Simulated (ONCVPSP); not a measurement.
# Configuration tests for polonium (Po) (ONCV)

* Element: polonium
* Generator: ONCVPSP 4.0.1
* Type: optimised norm-conserving Vanderbilt (ONCV)
* Functional: LDA (Perdew-Zunger)
* Relativity: scalar-relativistic
* Frozen core: [Kr] 4d10 4f14
* Valence charge: 24
* Reference configuration: 5s2 5p6 5d10 6s2 6p2 (charge +2)
* Partial waves: 5s+6s: rc 1.20 bohr, ncon 4, nbas 7, qcut 7.8 1/bohr, 2 projectors; 5p+6p: rc 1.80 bohr, ncon 4, nbas 7, qcut 6.5 1/bohr, 2 projectors; 5d: rc 1.20 bohr, ncon 4, nbas 8, qcut 11.4 1/bohr, local
* Local potential: the d channel
* Core correction: polynomial model core, fcfact 0.5

Energies are relative to the spin-unpolarised reference configuration 5s2 5p6 5d10 6s2 6p2; without spin polarisation the order of configurations can differ from experiment.

Q: Give the all-electron excitation energy and the error of the potential for: 5s2 5p6 5d10 6s2 6p4; 5s2 5p6 5d10 6s2 6p3; 5s2 5p6 5d10 6s2 6p1; 5s2 5p5 5d10 6s2 6p4.

A:

```
valence configuration  charge  ΔE all-electron (eV)  error AE − PS (meV)
 5s2 5p6 5d10 6s2 6p4       0               -26.717                  +14
 5s2 5p6 5d10 6s2 6p3      +1               -17.285                 +9.0
 5s2 5p6 5d10 6s2 6p1      +3                25.874                  -14
 5s2 5p5 5d10 6s2 6p4      +1                87.170                 -171
```

The ONCVPSP run behind this took 5 s (wall time) on one thread (processor not recorded).
